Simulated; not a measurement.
CH$_{6}$BNSSi. The species carries charge 0 and has multiplicity 1. The bonds changed during the relaxation, so this is another structure than the one it started from.

```xyz
11

B    -0.5231   -1.5513   -0.3599
C     0.0219   -0.8468    0.9253
S    -1.7311   -0.1391    0.5253
Si    0.1510    0.9215    0.5635
N     0.9621    1.4622   -0.8119
H    -0.1759   -1.1688   -1.4445
H    -1.0255   -2.6333   -0.2542
H     0.0768   -1.3085    1.9048
H     0.1968    1.9558    1.6141
H     1.0423    0.8673   -1.6213
H     1.0047    2.4411   -1.0411
```

Task: List the harmonic frequencies (cm⁻¹, unscaled) at PBE0-D4/def2-TZVP. (An estimate is asked.)

Result: Computed: 178, 200, 270, 342, 350, 424, 450, 529, 638, 700, 731, 763, 837, 900, 934, 970, 977, 1003, 1114, 1219, 1566, 2282, 2537, 2624, 3195, 3608, 3710.

Task: Is this a minimum?

Result: Yes, all 27 modes are real.

Task: Give the ideal-gas thermochemistry at 298.15 K and 1 bar (rigid rotor, harmonic oscillator; point group C1, symmetry number 1).

Result: Zero-point energy 197.7 kJ/mol; H(298) − E = 217.8 kJ/mol; entropy 331.5 J/(mol·K), of which translation 166.7, rotation 111.4, vibration 53.4; G(298) − E = 118.9 kJ/mol.

Wall times of runs on this molecule (11 atoms): PBE0-D4/def2-TZVP relaxation, 40 s; PBE0-D4/def2-TZVP vibrational analysis, 1.9 min. They ran on 4 threads of Intel Xeon Platinum 8259CL (where recorded). Some hosts were shared with other jobs. The program was a development build.
